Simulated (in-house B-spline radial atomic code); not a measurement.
**RPA and G0W0 on CAM-B3LYP: Og⁷⁺**

Configuration [Rn] 5f14 6d10 7s1, highest spin, mean-field start CAM-B3LYP. Computed with a B-spline radial code for spherical atoms: all electrons, scalar-relativistic (spin-free one-electron X2C), finite nucleus, each spin shell either full or empty, empty states to l = 9 with an (l + 1/2)⁻⁴ tail; G0W0 by contour deformation at full frequency.

The configuration is carried over from the isoelectronic series.

Without the two-electron picture change, the correlation of inner shells comes somewhat too large for so heavy an element.

Command:
```bash
python run_gw.py task.json out
```
Settings (radii: box in bohr, nucleus in fm):
```
Z                        118
electrons                111
configuration            [Rn] 5f14 6d10 7s1
hamiltonian              x2c
method                   camb3lyp
lmax                     9
rms_radius               6.13519
spin_polarised           True
box_radius               8.41
intervals                65
```

Run time, properties included: 26 s on 1 thread of Arm Neoverse N1, on a shared host.

Energies (hartree):

| term | value |
| --- | --- |
| mean-field total | -54318.43696 |
| Hartree-Fock functional on these orbitals | -54296.73868 |
| direct second order | -12.391 |
| second-order exchange | 2.9778 |
| SOSEX correction | 2.8507 |

Task: What is the RPA correlation energy, and what remains with SOSEX?

Result: RPA gives -11.108 hartree (-2.72 eV per electron); RPA + SOSEX gives -8.2572, and the second-order doubles -9.413 hartree (no singles). SOSEX takes back 26 % of the RPA value.

Quasi-particle levels (eV):

```json
{"level": "7s up", "occupied": "yes", "mean field": "-104.24", "Σx - vxc": "-2.00", "Σc": "?", "QP weight": "?", "G0W0": "?"}
{"level": "6d down", "occupied": "yes", "mean field": "-116.79", "Σx - vxc": "-4.49", "Σc": "-0.94", "QP weight": "0.964", "G0W0": "-122.21"}
{"level": "6d up", "occupied": "yes", "mean field": "-117.39", "Σx - vxc": "-4.92", "Σc": "-0.42", "QP weight": "0.862", "G0W0": "-122.72"}
{"level": "7s down", "occupied": "no", "mean field": "-96.90", "Σx - vxc": "5.43", "Σc": "-2.86", "QP weight": "0.973", "G0W0": "-94.33"}
```

G0W0 = mean field + (Σx - vxc) + Σc, with Σc (partial-wave tail included) taken at the quasi-particle energy. Only the outer levels were computed. Levels of low weight are left out.

Task: Where does G0W0 put 7s up?

Result: At -108.18 eV, with Σc = -1.94 eV and a quasi-particle weight of 0.973.
